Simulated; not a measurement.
Calculation: PBE0-D3(BJ)/def2-TZVP. No frequencies were computed at this level; a stability line speaks of the orbitals, not of the geometry.

Input:
```yaml
crystal:
  periodic: [false, false, false]
  atoms:
    - { symbol: Si, position_ang: [0.83701, 0.700095, -0.198552] }
    - { symbol: S, position_ang: [-0.850057, -0.612288, 0.172993] }
    - { symbol: H, position_ang: [1.811834, -0.363464, 0.121973] }
    - { symbol: H, position_ang: [-1.798787, 0.275658, -0.096414] }
basis:
  gaussian: { orbitals: def2-tzvp }
hamiltonian:
  xc: pbe0
  dispersion: d3bj
relax:
  max_steps: 150
```

Output:

```
Functional definition: PBE0
627 factors; their error is unknown
mean field evaluation 1: about -18737.6777 eV, gradient 1.4e1 eV
mean field evaluation 2: about -18737.6436 eV, gradient 1.5e1 eV
mean field evaluation 4: about -18738.2777 eV, gradient 8.9e-1 eV
mean field evaluation 8: about -18738.3374 eV, gradient 1.1e-1 eV
mean field -18738.33744537 eV, -688.6211998159 hartree, gradient 3.9e-5 eV, S^2 0.000000; 0 other end points of the search recorded, 0 dependent functions left out
reference -18738.33746771 eV, -688.6212006372 hartree; 16, 16 occupied and 70, 70 virtual orbitals, 627 factors
relax step   1: F+E_penalty+E_count = -18738.40636486 eV  Δ(F+E_penalty+E_count) = +0.000e0 eV  max|allowed force component| = 1.075e0 eV/Å  Δτ_max = 0.0000 Å  (24 SCF iters, accepted)
these checks for a lower state are left out or cut short: starts, cluster_reference, orbital_swaps, neighbouring_geometries, increment
627 factors; their error is unknown
mean field evaluation 16: about -18738.2874 eV, gradient 3.1e0 eV
mean field -18738.36752147 eV, -688.6223050923 hartree, gradient 2.6e-5 eV, S^2 0.000000; 0 other end points of the search recorded, 0 dependent functions left out
reference -18738.36754393 eV, -688.6223059177 hartree; 16, 16 occupied and 70, 70 virtual orbitals, 627 factors
relax step   2: F+E_penalty+E_count = -18738.43694914 eV  Δ(F+E_penalty+E_count) = -3.058e-2 eV  max|allowed force component| = 3.253e-1 eV/Å  Δτ_max = 0.0877 Å  (26 SCF iters, accepted)
these checks for a lower state are left out or cut short: starts, cluster_reference, orbital_swaps, neighbouring_geometries, increment
627 factors; their error is unknown
mean field -18738.38553073 eV, -688.6229669205 hartree, gradient 2.0e-5 eV, S^2 0.000000; 0 other end points of the search recorded, 0 dependent functions left out
reference -18738.38555318 eV, -688.6229677454 hartree; 16, 16 occupied and 70, 70 virtual orbitals, 627 factors
relax step   3: F+E_penalty+E_count = -18738.45475788 eV  Δ(F+E_penalty+E_count) = -1.781e-2 eV  max|allowed force component| = 1.786e-1 eV/Å  Δτ_max = 0.0418 Å  (27 SCF iters, accepted)
these checks for a lower state are left out or cut short: starts, cluster_reference, orbital_swaps, neighbouring_geometries, increment
627 factors; their error is unknown
mean field evaluation 32: about -18738.3870 eV, gradient 1.1e-1 eV
mean field -18738.38701159 eV, -688.6230213410 hartree, gradient 1.9e-5 eV, S^2 0.000000; 0 other end points of the search recorded, 0 dependent functions left out
reference -18738.38703404 eV, -688.6230221659 hartree; 16, 16 occupied and 70, 70 virtual orbitals, 627 factors
relax step   4: F+E_penalty+E_count = -18738.45622139 eV  Δ(F+E_penalty+E_count) = -1.464e-3 eV  max|allowed force component| = 4.450e-2 eV/Å  Δτ_max = 0.0088 Å  (28 SCF iters, accepted)
these checks for a lower state are left out or cut short: starts, cluster_reference, orbital_swaps, neighbouring_geometries, increment
627 factors; their error is unknown
mean field -18738.38711679 eV, -688.6230252072 hartree, gradient 1.9e-5 eV, S^2 0.000000; 0 other end points of the search recorded, 0 dependent functions left out
reference -18738.38713923 eV, -688.6230260317 hartree; 16, 16 occupied and 70, 70 virtual orbitals, 627 factors
relax step   5: F+E_penalty+E_count = -18738.45633499 eV  Δ(F+E_penalty+E_count) = -1.136e-4 eV  max|allowed force component| = 7.004e-3 eV/Å  Δτ_max = 0.0050 Å  (28 SCF iters, accepted)
627 factors; their error is unknown
mean field -18738.38711679 eV, -688.6230252072 hartree, gradient 1.9e-5 eV, S^2 0.000000; 1 other end points of the search recorded, 0 dependent functions left out
reference -18738.38713923 eV, -688.6230260317 hartree; 16, 16 occupied and 70, 70 virtual orbitals, 627 factors
Total energy: -18738.45635743 eV, -688.6255697535 hartree
Atom 0 at     0.809963     0.725139    -0.206324 Å, force     0.001350     0.000223    -0.000007 eV/Å
Atom 1 at    -0.798914    -0.596245     0.168493 Å, force    -0.001521     0.007004    -0.002006 eV/Å
Atom 2 at     1.785729    -0.396927     0.131781 Å, force    -0.000988    -0.001391     0.000348 eV/Å
Atom 3 at    -1.796778     0.268034    -0.093949 Å, force     0.001159    -0.005837     0.001665 eV/Å
Dipole moment:    -0.095215     0.098974    -0.029895 e Å
```

Cost: about 5 core-seconds (a rough figure).
